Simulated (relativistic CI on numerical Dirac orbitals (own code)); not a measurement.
**Forbidden lines of Ac XXI**

These numbers are calculated, not measured: Dirac-Coulomb-Breit CI, separate exchange-only KLI orbitals for each configuration, model QED, unscaled Slater integrals (own radial code, finite nucleus).

Configurations in the expansion (outside the closed core [Kr] 4d10 4f14): 5s²5p⁶5d, 5s²5p⁶5f, 5s²5p⁵5d², 5s²5p⁶6s, 5s5p⁶5d², 5s²5p⁶5g, 5s²5p⁵5d5f, 5s²5p⁶6p, 5s²5p⁶6d, 5s5p⁶5d5f, 5s²5p⁵5d5g, 5s²5p⁵5d6s, 5s²5p⁶7s, 5p⁶5d³, 5p⁵5d⁴, 5p⁵5d³5f. Double excitations out of closed p, d and f shells are left out; levels of such configurations are missing from the list, as are those of other unlisted configurations, and high levels can miss mixing partners. These lack a partner that the ground configuration has and come out too high: 5s²5p⁵5d5g, 5s²5p⁵5d6s.

```
λ vac (nm)                   Lower                   Upper  Type   A (s⁻¹)  log gf
    11.065    5s²5p⁵5d² ⁴D°5/2 [8]  5s²5p⁵5d6s ⁴F°9/2 [71]    E2  1.90e+06   -4.46
    11.239    5s²5p⁵5d² ⁴G°9/2 [9]  5s²5p⁵5d6s ⁴F°9/2 [71]    E2  3.40e+06   -4.19
    11.244   5s²5p⁵5d² ⁴D°7/2 [10]  5s²5p⁵5d6s ⁴F°9/2 [71]    E2  3.30e+06   -4.20
    11.272      5s²5p⁶5d ²D3/2 [1]     5s²5p⁶6s ²S1/2 [27]    E2  1.10e+07   -4.38
    11.397   5s²5p⁵5d² ⁴P°5/2 [12]  5s²5p⁵5d6s ⁴F°9/2 [71]    E2  1.03e+06   -4.70
    11.454  5s²5p⁵5d² ²H°11/2 [13]  5s²5p⁵5d6s ⁴F°9/2 [71]    E2  4.76e+06   -4.03
    12.208      5s²5p⁶5d ²D5/2 [2]     5s²5p⁶6s ²S1/2 [27]    E2  1.26e+07   -4.25
    12.220  5s²5p⁵5d² ⁴G°11/2 [20]  5s²5p⁵5d6s ⁴F°9/2 [71]    E2  3.85e+06   -4.06
    12.427   5s²5p⁵5d² ²F°7/2 [23]  5s²5p⁵5d6s ⁴F°9/2 [71]    E2  6.29e+05   -4.84
    12.569   5s²5p⁵5d² ²G°9/2 [24]  5s²5p⁵5d6s ⁴F°9/2 [71]    E2  6.02e+05   -4.85
    23.362  5s²5p⁵5d² ⁴G°11/2 [20]   5s²5p⁵5d² ²G°9/2 [46]    E2  4.07e+04   -5.48
    23.362  5s²5p⁵5d² ⁴G°11/2 [20]   5s²5p⁵5d² ²G°9/2 [46]    M1  7.06e+05   -4.24
    24.045  5s²5p⁵5d² ²H°11/2 [13]   5s²5p⁵5d² ²H°9/2 [41]    E2  3.47e+04   -5.52
    24.045  5s²5p⁵5d² ²H°11/2 [13]   5s²5p⁵5d² ²H°9/2 [41]    M1  6.75e+05   -4.23
    24.461   5s²5p⁵5d² ²G°7/2 [14]   5s²5p⁵5d² ²H°9/2 [41]    M1  4.65e+04   -5.38
    24.669   5s²5p⁵5d² ²G°9/2 [24]   5s²5p⁵5d² ²G°9/2 [46]    E2  4.35e+04   -5.40
    24.669   5s²5p⁵5d² ²G°9/2 [24]   5s²5p⁵5d² ²G°9/2 [46]    M1  3.30e+05   -4.52
    25.595   5s²5p⁵5d² ²F°7/2 [16]   5s²5p⁵5d² ²H°9/2 [41]    M1  5.31e+04   -5.28
    26.377   5s²5p⁵5d² ²G°9/2 [19]   5s²5p⁵5d² ²H°9/2 [41]    M1  2.82e+05   -4.53
    27.603   5s²5p⁵5d² ²F°7/2 [28]   5s²5p⁵5d² ²G°9/2 [46]    M1  6.36e+04   -5.14
```

Terms are leading LS components. Brackets give the number of a level in order of energy, since labels repeat. The list gives strong lines, with weight on those to low levels, among the lowest 200 of 1746 levels, so that lines to higher ones, which can be the strongest, are missing. Levels whose partners in the same complex of configurations lie outside the list can be far off, and so can their lines. Rates are taken at the computed energies, electric ones in the length gauge.

At this charge energies of transitions that change n are usually good to better than 1 %, and those within a shell (Δn = 0) to a few per cent.

LS names give the leading component of a level, which can be under half, so a name can repeat, a term be missing and a line seem to break the LS rules.

The run behind this took 3.2 s (wall time) on one thread of Arm Neoverse N1. The host was shared with other jobs.
